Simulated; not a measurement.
Ac II, 88 electrons, occupied as [Rn] 7s2.

Method: Dirac Kohn-Sham, PBE, spin-unpolarised, spherical densities, point nucleus; computed with a radial shooting solver on a logarithmic mesh with Libxc functionals.

Energy parts (hartree):
| part | energy |
|---|---|
| total | -25785.8948 |
| kinetic | 31103.4256 |
| electron-nucleus | -66103.6099 |
| Hartree | 9664.6345 |
| exchange-correlation | -450.3450 |

Orbitals (lengths in bohr, moments of r in powers of bohr; r(90%) holds 90 % of the orbital's charge):
orbital  occ.  eigenvalue (hartree)  r(90%)      <r>   <1/r>
1s1/2       2             -3928.436  0.0264  0.01432   116.1
2s1/2       2             -724.6246  0.0938  0.05941   29.12
2p1/2       2             -697.8124  0.0815  0.04832   29.01
2p3/2       4             -578.3246  0.0945  0.05815   21.93
3s1/2       2             -180.8467   0.228   0.1545   10.62
3p1/2       2             -168.7117   0.220   0.1455   10.52
3p3/2       4             -141.4261   0.244   0.1632   8.649
3d3/2       4             -122.0472   0.219   0.1410   8.552
3d5/2       6             -116.4215   0.226   0.1463   8.163
4s1/2       2             -45.12089   0.484   0.3374   4.541
4p1/2       2             -39.71817   0.488   0.3365   4.427
4p3/2       4             -32.72897   0.538   0.3724   3.785
4d3/2       4             -24.07618   0.551   0.3710   3.600
4d5/2       6             -22.78128   0.566   0.3819   3.464
4f5/2       6             -11.44380   0.587   0.3761   3.180
4f7/2       8             -11.11767   0.595   0.3817   3.129
5s1/2       2              -9.87348    1.01   0.7147   1.982
5p1/2       2              -7.84332    1.07   0.7480   1.868
5p3/2       4              -6.27625    1.18   0.8281   1.633
5d3/2       4              -3.32477    1.38   0.9449   1.402
5d5/2       6              -3.09803    1.43   0.9745   1.353
6s1/2       2              -1.74188    2.27    1.599  0.8272
6p1/2       2              -1.17727    2.58    1.798  0.7277
6p3/2       4              -0.92637    2.92    2.026  0.6347
7s1/2       2              -0.34023    5.62    3.941  0.3196

The highest occupied level is 7s1/2 at -9.258 eV. For comparison, the ionisation energy in NIST's Atomic Spectra Database is 11.75 eV (semi-empirical). In exact Kohn-Sham theory the highest level is minus the ionisation energy, but local and semilocal functionals leave it too shallow, through self-interaction and a potential that decays too fast; potentials with the right tail come closer. Summed over all electrons, <r^2> = 87.74 bohr^2, which gives a Langevin (diamagnetic) susceptibility term of -69.5 x 10^-6 cm^3/mol.

Run time: the calculation behind this took 0.24 s (wall time) on one thread (processor not recorded).
